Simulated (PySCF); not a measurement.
Some computed properties have been withheld. Give your best values.

Species: (EtZn-mu-NH2)2, C4H14N2Zn2 (singlet state).
Z-matrix (Å and degrees, PBE0-D3(BJ)/def2-SVP geometry), rows numbered from 1:
```
Zn
C   1  1.9764
C   2  1.5274  1  113.92
N   1  2.0257  2  139.48  3  -173.63
Zn  4  2.0414  1   91.49  2  -165.35
C   5  1.9758  4  133.92  1   165.27
C   6  1.5269  5  114.43  4    -3.89
N   5  2.0255  4   87.06  1   -12.74
H   2  1.1060  1  108.69  3  -123.02
H   2  1.1053  1  108.87  3   123.34
H   3  1.1033  2  111.98  1   -58.28
H   3  1.1034  2  111.93  1    60.97
H   3  1.1057  2  113.06  1  -178.66
H   4  1.0228  1  112.51  2    79.41
H   4  1.0206  1  118.45  2   -42.10
H   6  1.1056  5  108.90  4  -127.64
H   6  1.1059  5  108.17  4   119.01
H   7  1.1056  6  113.03  5   179.89
H   7  1.1035  6  112.00  5   -59.82
H   7  1.1032  6  111.91  5    59.44
H   8  1.0208  1  117.23  2    43.36
H   8  1.0224  1  113.32  2   -77.80
```

```tsv
property	level	value
rotational constants A, B, C	PBE0-D3(BJ)/def2-SVP	?
dipole moment	CAM-B3LYP/def2-SVPD	?
HOMO energy	CAM-B3LYP/def2-SVPD	-7.43 eV
LUMO energy	CAM-B3LYP/def2-SVPD	?
lowest singlet excitation	TDDFT CAM-B3LYP/def2-SVPD	5.04 eV (246 nm, f = 0.000)
lowest triplet excitation (Tamm–Dancoff)	TDA CAM-B3LYP/def2-SVPD	4.73 eV
static isotropic polarisability	CAM-B3LYP/def2-SVPD	116.4 au
electronic spatial extent ⟨r²⟩ about the centre of nuclear charge	CAM-B3LYP/def2-SVPD	2746 bohr²
13C chemical shifts (computed TMS as zero) by class	GIAO B3LYP/pcSseg-1 (pcSseg-2 on Zn)	16.5 (C3/C7), 3.0 (C2/C6) ppm
1H chemical shifts (computed TMS as zero) by class	GIAO B3LYP/pcSseg-1 (pcSseg-2 on Zn)	1.30 (H11/H12/H13/H18/H19/H20), 0.42 (H9/H10/H16/H17), -0.26 (H14/H15/H21/H22) ppm
largest of the computed one-bond spin–spin couplings (means over like bonds)	PBE/pcJ-1 (pcSseg-1 on Zn), spin–dipole term left out for some pairs	13C–1H +118.5 (C3–H11 and 5 like it), 13C–1H +117.1 (C2–H9 and 3 like it), 15N–1H -57.1 (N4–H14 and 3 like it), 13C–13C +29.2 (C2–C3 and 1 like it) Hz
```

Gas-phase values; electronic properties from PySCF, density fitting. Geometry: PBE0-D3(BJ)/def2-SVP; no solvent or vibrations. NMR classes are plain means over equivalent atoms (diastereotopic ones count apart unless rotation or inversion swaps them), as if these changed places fast; in this geometry the members of some classes differ.

**Question.** The LUMO energy?

**Answer.** 0.32 eV.

**Question.** Give the rotational constants A, B, C.

**Answer.** 3.838, 0.443, 0.409 GHz.

**Question.** The dipole moment?

**Answer.** 0.93 D.

The vertical singlet–triplet gap S1 − T1 is 0.31 eV (TDDFT singlet less Tamm–Dancoff triplet; S1: HOMO→LUMO+1, weight 0.88; T1: HOMO→LUMO, weight 0.85). The largest Löwdin shares of the HOMO are 0.20 on C2, 0.19 on C6, 0.09 on N8 and 0.09 on N4. With B = h/(8π²I), that is 505.379 GHz u Å² over I, the principal moments of inertia are 131.7, 1140.8 and 1234.7 u Å² (most abundant isotopes); the inertial defect Ic − Ia − Ib is -37.8 u Å² (zero for a rigid planar frame, negative otherwise).

Wall time of the runs with 22 atoms in the input: B3LYP/pcSseg-1 Zn:pcSseg-2 NMR shielding, 32 s; PBE/pcJ-1 Zn:pcSseg-1 indirect spin-spin coupling, 44 s; TDDFT CAM-B3LYP/def2-SVPD, 76 s; PBE0-D3(BJ)/def2-SVP geometry optimisation, 5.5 min. They ran on 2 threads of AMD EPYC 9R45. Each time covers all that its run computed. The hosts were shared with other jobs.
